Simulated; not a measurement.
Reaction (germylene formation by 1,1-elimination): `BO[CH2][GeH3]` → `BOC` + `[GeH2]`

Isolated molecules relaxed with PBE0-D4/def2-TZVP; ΔE leaves out vibrations. CCSD(T)/CBS adds triple-zeta CCSD(T) − MP2 to the extrapolated MP2 energy (def2 sets, frozen cores). DFT in def2-TZVPP. B3LYP here is the variant with VWN-RPA as its local correlation; programs differ in this. For Ge outer-core shells are correlated without core-valence functions, which leaves a few kJ/mol of doubt a bond. Scalar relativity is left out up to krypton. Each species was taken in one conformer, which may not be the lowest.

```json
{"level": "PBE-D4", "ΔE (kJ/mol)": "140.9", "difference from CCSD(T)/CBS": "-2.8"}
{"level": "r2SCAN-D4", "ΔE (kJ/mol)": "154.5", "difference from CCSD(T)/CBS": "10.8"}
{"level": "PBE0-D4", "ΔE (kJ/mol)": "147.9", "difference from CCSD(T)/CBS": "4.2"}
{"level": "B3LYP-D4", "ΔE (kJ/mol)": "125.6", "difference from CCSD(T)/CBS": "-18.1"}
{"level": "ωB97X-V", "ΔE (kJ/mol)": "147.3", "difference from CCSD(T)/CBS": "3.6"}
{"level": "ωB97M-V", "ΔE (kJ/mol)": "133.7", "difference from CCSD(T)/CBS": "-10.0"}
{"level": "B2PLYP", "ΔE (kJ/mol)": "132.1", "difference from CCSD(T)/CBS": "-11.6"}
{"level": "PBE", "ΔE (kJ/mol)": "133.3", "difference from CCSD(T)/CBS": "-10.4"}
{"level": "r2SCAN", "ΔE (kJ/mol)": "152.5", "difference from CCSD(T)/CBS": "8.8"}
{"level": "PBE0", "ΔE (kJ/mol)": "141.2", "difference from CCSD(T)/CBS": "-2.5"}
{"level": "B3LYP", "ΔE (kJ/mol)": "113.3", "difference from CCSD(T)/CBS": "-30.4"}
{"level": "HF/def2-TZVPP", "ΔE (kJ/mol)": "108.0", "difference from CCSD(T)/CBS": "-35.7"}
{"level": "MP2/def2-TZVPP", "ΔE (kJ/mol)": "163.2", "difference from CCSD(T)/CBS": "19.5"}
{"level": "SCS-MP2/def2-TZVPP", "ΔE (kJ/mol)": "147.7", "difference from CCSD(T)/CBS": "4.0"}
{"level": "CCSD/def2-TZVPP", "ΔE (kJ/mol)": "142.0", "difference from CCSD(T)/CBS": "-1.7"}
{"level": "CCSD(T)/def2-TZVPP", "ΔE (kJ/mol)": "147.9", "difference from CCSD(T)/CBS": "4.2"}
{"level": "HF/def2-QZVPP", "ΔE (kJ/mol)": "106.7", "difference from CCSD(T)/CBS": "-37.0"}
{"level": "MP2/def2-QZVPP", "ΔE (kJ/mol)": "160.4", "difference from CCSD(T)/CBS": "16.7"}
{"level": "SCS-MP2/def2-QZVPP", "ΔE (kJ/mol)": "145.7", "difference from CCSD(T)/CBS": "2.0"}
{"level": "HF/CBS(def2)", "ΔE (kJ/mol)": "106.5", "difference from CCSD(T)/CBS": "-37.2"}
{"level": "MP2/CBS(def2)", "ΔE (kJ/mol)": "159.0", "difference from CCSD(T)/CBS": "15.3"}
{"level": "CCSD/CBS(def2)", "ΔE (kJ/mol)": "137.8", "difference from CCSD(T)/CBS": "-5.9"}
{"level": "CCSD(T)/CBS", "ΔE (kJ/mol)": "143.7", "difference from CCSD(T)/CBS": "0"}
```

Largest T1 diagnostic among the species: 0.014.

From PBE to PBE0 (25 % exact exchange), in def2-TZVPP and without D4, ΔE moves by +8.0 kJ/mol. The D4 term adds +12.3 kJ/mol with B3LYP and +6.7 kJ/mol with PBE0; it sums over pairs of atoms, weighted by their polarisabilities, and B3LYP, whose exchange is more repulsive, gets the larger term. In def2-TZVPP, CCSD(T) changes the Hartree–Fock value by +39.9 kJ/mol (the triples alone add +5.9 kJ/mol) and MP2 changes it by +55.2 kJ/mol.

CCSD(T)/CBS has its own doubt, a few kJ/mol and more with outer-core shells, so smaller differences from it don't rank the levels.

Wall times of runs on species here (3 to 11 atoms): PBE-D4/def2-TZVPP single point (3 runs), 0.6 to 2.5 s each on 2 to 4 threads; B3LYP-D4/def2-TZVPP single point (3 runs), 0.7 to 5 s each on 2 to 4 threads; B97M-V/def2-TZVPP single point (2 runs), 1.7 to 2.9 s each on 2 to 4 threads; PBE0-D4/def2-TZVP relaxation (3 runs), 2.7 to 21 s each on 2 to 4 threads; CCSD(T)/def2-TZVPP single point (3 runs), 1.2 s to 2.9 min each on 2 to 4 threads; MP2/def2-QZVPP single point (2 runs), 5 to 35 s each on 4 threads. The processor was Arm Neoverse V1 (where recorded). Some hosts were shared, and the program was a development build.
